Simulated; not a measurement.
The numbers below are computed, except where a source is named.
Q: Successive ionisation energies (eV) of one element, from differences of total energies of ions in their ground configurations, starting at charge 0: 8.207, 15.732, 27.576, 37.308, 59.612, 71.531, 108.85, 127.70, 147.18, 167.26, 187.89, 209.06. Code: a radial shooting solver on a logarithmic mesh with Libxc functionals. Model: Dirac Kohn-Sham, PBE, spin-unpolarised, spherical densities, finite nucleus; open shells fill j = l - 1/2 first; Fermi nuclear charge, rms radius 5.5628 fm. Which element is it?

A: Polonium (Z = 84). The first species listed is Po in [Hg] 6p4, the last Po11+ in [Xe] 4f14 5d5.

Cost: 13 timed runs behind this took 0.12 to 2.4 s of wall time each (median 0.13 s), on one thread (processor not recorded).
